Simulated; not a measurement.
Excited configurations of Ra IV: one electron is placed in a higher orbital outside [Hg] 6p4. The ground configuration is [Hg] 6p5. All-electron calculation, scalar-relativistic Kohn-Sham, r2SCAN, spin-polarised, spherical densities, finite nucleus; open shells are filled with parallel spins first (spin-orbit coupling, left out, can overturn this in heavy ions); meta-GGA in the generalised Kohn-Sham scheme; Fermi nuclear charge, rms radius 5.7211 fm. Program: a radial shooting solver on a logarithmic mesh with Libxc functionals. Excitation = E - E(ground); binding = E(ion) - E, where the ion is the core of charge +4; n* = 4/sqrt(2 binding) in atomic units, and the quantum defect is n - n*.

| outer orbital | excitation (eV) | binding (eV) | n* | eigenvalue (eV) |
|---|---|---|---|---|
| 5f | 19.993 | 23.828 | 3.023 | -18.357 |
| 6d | 18.399 | 25.422 | 2.926 | -21.752 |
| 6f | 31.594 | 12.227 | 4.219 | -10.518 |
| 7s | 19.567 | 24.254 | 2.996 | -21.890 |
| 7p | 24.838 | 18.983 | 3.386 | -17.073 |
| 7d | 30.443 | 13.378 | 4.034 | -11.830 |
| 7f | 35.791 | 8.030 | 5.207 | -7.078 |

The Delta-SCF ionisation energy is 43.821 eV (NIST Atomic Spectra Database: 41 eV, theoretical). Self-interaction in the functional shifts the binding energies and quantum defects, so they are the method's values and not measured ones. Open shells are spherical and high-spin; term and fine-structure splittings are not resolved. Spin-orbit splitting is averaged out at the scalar-relativistic level.

Run times: 9 timed runs behind this took 0.29 to 0.35 s of wall time each (median 0.31 s), on one thread (processor not recorded).
